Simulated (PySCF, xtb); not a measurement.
C3H8OSi2, SMILES CO[Si@@H]1C=C[SiH2]1. Other conformers were not sampled.

Harmonic wavenumbers (cm⁻¹) from GFN2-xTB in xtb at its own minimum, in rising order: 64, 96, 102, 161, 233, 286, 381, 420, 459, 490, 530, 628, 669, 711, 729, 739, 785, 821, 937, 1078, 1119, 1128, 1145, 1264, 1414, 1485, 1489, 1558, 2121, 2177, 2192, 2945, 2958, 2988, 3011, 3037.

Question: What does PySCF with B3LYP-D3(BJ)/def2-SVP give at its own minimum? (The exact figures need the calculation; the answer reports its results.)

Answer: 47, 99, 108, 165, 241, 299, 411, 447, 517, 592, 662, 676, 731, 762, 778, 786, 869, 959, 1028, 1058, 1145, 1176, 1209, 1279, 1470, 1476, 1481, 1542, 2169, 2198, 2208, 2984, 3052, 3098, 3114, 3135. Paired by order, the mean absolute difference is 49 cm⁻¹ and the zero-point energies are 60.5 and 62.9 kcal/mol.
